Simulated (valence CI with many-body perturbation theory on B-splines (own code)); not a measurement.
# Basis-set convergence for Og85+

Calculated by relativistic CI+MBPT: five valence electrons over a frozen Dirac-Fock core [Ar] 3d10, a basis of 9 s, 9 p, 8 d, 6 f, 3 g, 1 h functions for each j, with the one-electron correlation potential Σ1 (screened to all orders), the two-electron term Σ2, the three-electron term Σ3, Breit, model QED; selected single and double excitations, second order for the rest, scaled by the run's own slope (own B-spline code, finite nucleus).

No measured spectrum was set against this ion. As an estimate, large intervals hold to a few tenths of a per cent, small ones and those within an open d or f shell to about a per cent. Among the levels kept, up to 770 cm⁻¹ of a level comes from second order outside the variational space, and about a tenth of that is noise between levels of different J, which matters for small intervals. The start configuration was taken from a lighter ion of the sequence.

The reference run has the lowest level (4s^2 4p1/2^2 4p3/2) J=3/2 and an ionisation energy of 7580.20 eV. Its largest variational space holds 20000 state functions.

Levels are named by their leading jj configuration (3d3/2^4 stands for four electrons in 3d with j = 3/2), which in mixed levels can hold well under half, so a name can repeat and another be missing. Letters in brackets count levels of one name in rising energy.

Changed runs:
A. basis 6 s, 6 p, 5 d, 3 f, 1 g
B. basis 5 s, 5 p, 4 d, 2 f

Excitation energies of the reference run in cm⁻¹, and shifts in cm⁻¹:

```
                             Level  Reference      A      B
        (4s^2 4p1/2^2 4d3/2) J=3/2    2611060   +124  +1000
        (4s^2 4p1/2^2 4d5/2) J=5/2    4504830   +156  +1112
        (4s^2 4p1/2^2 4f5/2) J=5/2    7251630   +881  +3706
        (4s^2 4p1/2^2 4f7/2) J=7/2    7869230  +1032  +3977
        (4s^2 4p1/2 4p3/2^2) J=3/2   10479400   -245   -881
        (4s^2 4p1/2 4p3/2^2) J=5/2   10550300    -79   -286
        (4s^2 4p1/2 4p3/2^2) J=1/2   10660500    -40    -88
        (4s 4p1/2^2 4p3/2^2) J=5/2   12298400   -235   -885
        (4s 4p1/2^2 4p3/2^2) J=1/2   12534400    -90   -235
        (4s 4p1/2^2 4p3/2^2) J=3/2   12545100   -125   -298
(4s^2 4p1/2 4p3/2 4d3/2) J=5/2 [a]   13064300   -147   -122
(4s^2 4p1/2 4p3/2 4d3/2) J=3/2 [a]   13082400   -184   -228
            Ionisation energy (eV)    7580.20  -0.07  -0.21
```

Cost: 3 timed runs behind this took 38 to 78 s of wall time each, on one thread of Intel Xeon Platinum 8488C (Sapphire Rapids). The hosts were shared with other jobs.
